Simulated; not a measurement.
Values are calculated unless marked as measured or tabulated.
Fr3+, configuration [Xe] 4f14 5d10 6p6 (not the ground configuration).

Code: a radial shooting solver on a logarithmic mesh with Libxc functionals. Model: Dirac Kohn-Sham, exchange-only PBE, spin-unpolarised, spherical densities, finite nucleus; Fermi nuclear charge, rms radius 5.6951 fm.

Energy parts (hartree):
part                   energy
total             -24309.7244
kinetic            28945.0406
electron-nucleus  -61949.0385
Hartree             9120.7864
exchange            -426.5128

Orbitals (lengths in bohr, moments of r in powers of bohr; <r^-3> diverges for s and p1/2):
| orbital | occ. | eigenvalue (hartree) | <r^-3> | <r> | <r^4> |
|---|---|---|---|---|---|
| 1s1/2 | 2 | -3716.566 | - | 0.01481 | 2.628e-07 |
| 2s1/2 | 2 | -680.1918 | - | 0.06149 | 0.00003665 |
| 2p1/2 | 2 | -655.1575 | - | 0.05011 | 0.00002126 |
| 2p3/2 | 4 | -548.2571 | 28880 | 0.05966 | 0.00003694 |
| 3s1/2 | 2 | -168.5814 | - | 0.1599 | 0.001311 |
| 3p1/2 | 2 | -157.1222 | - | 0.1506 | 0.001122 |
| 3p3/2 | 4 | -132.8669 | 6991 | 0.1679 | 0.001681 |
| 3d3/2 | 4 | -114.1825 | 1236 | 0.1453 | 0.001082 |
| 3d5/2 | 6 | -109.1269 | 980.8 | 0.1505 | 0.001217 |
| 4s1/2 | 2 | -41.60342 | - | 0.3501 | 0.02757 |
| 4p1/2 | 2 | -36.51504 | - | 0.3495 | 0.02852 |
| 4p3/2 | 4 | -30.37811 | 1782 | 0.3850 | 0.04156 |
| 4d3/2 | 4 | -22.12431 | 291.1 | 0.3850 | 0.04555 |
| 4d5/2 | 6 | -20.98223 | 225.2 | 0.3960 | 0.05074 |
| 4f5/2 | 6 | -10.19162 | 52.93 | 0.3944 | 0.06258 |
| 4f7/2 | 8 | -9.91150 | 49.86 | 0.4001 | 0.06611 |
| 5s1/2 | 2 | -9.20179 | - | 0.7503 | 0.5608 |
| 5p1/2 | 2 | -7.32921 | - | 0.7884 | 0.7045 |
| 5p3/2 | 4 | -6.01012 | 380.4 | 0.8702 | 1.047 |
| 5d3/2 | 4 | -3.29434 | 48.13 | 1.009 | 2.081 |
| 5d5/2 | 6 | -3.10904 | 36.68 | 1.040 | 2.355 |
| 5f5/2 | 0 | -0.62814 | 2.280 | 2.047 | 53.61 |
| 5f7/2 | 0 | -0.61701 | 2.090 | 2.091 | 58.02 |
| 6s1/2 | 0 | -2.02411 | - | 1.697 | 14.75 |
| 6p1/2 | 2 | -1.51719 | - | 1.908 | 24.27 |
| 6p3/2 | 4 | -1.30816 | 59.58 | 2.119 | 36.69 |
| 6d3/2 | 0 | -0.72039 | 5.099 | 2.914 | 137.0 |
| 6d5/2 | 0 | -0.70075 | 3.929 | 2.993 | 151.4 |
| 7p1/2 | 0 | -0.56555 | - | 4.193 | 522.3 |

The highest occupied level is 6p3/2 at -35.597 eV. The configuration is held as typed, so some empty levels lie below it. The density falls to 0.001 e/bohr^3 at r = 3.87 bohr.

The run behind this took 0.21 s on one thread (processor not recorded).
